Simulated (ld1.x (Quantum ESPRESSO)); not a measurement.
**Pseudopotential generation for lutetium (Lu): ultrasoft, PBEsol, fully relativistic.**

```
Element                 : Lu (Z = 71)
Generator               : ld1.x (Quantum ESPRESSO) 7.5
Type                    : ultrasoft
Functional              : PBEsol
Relativity              : fully relativistic
Frozen core             : [Xe] 4f14
Valence charge          : 3
Reference configuration : 5d1 6s1.75 6p0.25
Partial waves           : 6s (bound): rcut 2.10, rcutus 2.55 bohr; 6s channel at 0.55 Ry: rcut 2.10, rcutus 2.55 bohr; 6p (bound): rcut 3.95, rcutus 4.20 bohr; 6p channel at 2.75 Ry: rcut 3.95, rcutus 4.20 bohr; 5d (bound): rcut 2.15, rcutus 2.80 bohr; 5d channel at 4.8 Ry: rcut 2.15, rcutus 2.80 bohr
Local potential         : all-electron potential smoothed inside 2.35 bohr (lloc = -1)
Core correction         : Bessel-smoothed model core, default radius (core density twice the valence density)
Augmentation charge     : built from norm-conserving waves at rcut, not smoothed further
```

Open shells are filled in proportion to 2j + 1 (rel_dist='average').

All-electron outer shells of the reference configuration (PBEsol, scalar-relativistic, ld1.x):

| shell | level (eV) | outermost node (bohr) | outermost maximum (bohr) |
| --- | --- | --- | --- |
| 5p | -32.06 | 0.61 | 1.19 |
| 4f | -10.03 | – | 0.47 |
| 6s | -4.90 | 1.41 | 3.04 |
| 5d | -2.05 | 0.68 | 1.84 |
| 6p | -1.50 | 1.73 | 4.26 |

(1) Does this generation succeed?

## Answers

(1) No. ld1.x (Quantum ESPRESSO) 7.5 stopped with "run_pseudo: Errors in PS-KS equation": the pseudo-atom solver did not find the valence states with the expected number of nodes, which is the usual sign of a ghost state. Before that it printed "Warning: n=1, l=0 expected 0 nodes, found 1".

Cost: the calculation behind this lasted 1.7 s of wall time on one thread (processor not recorded).
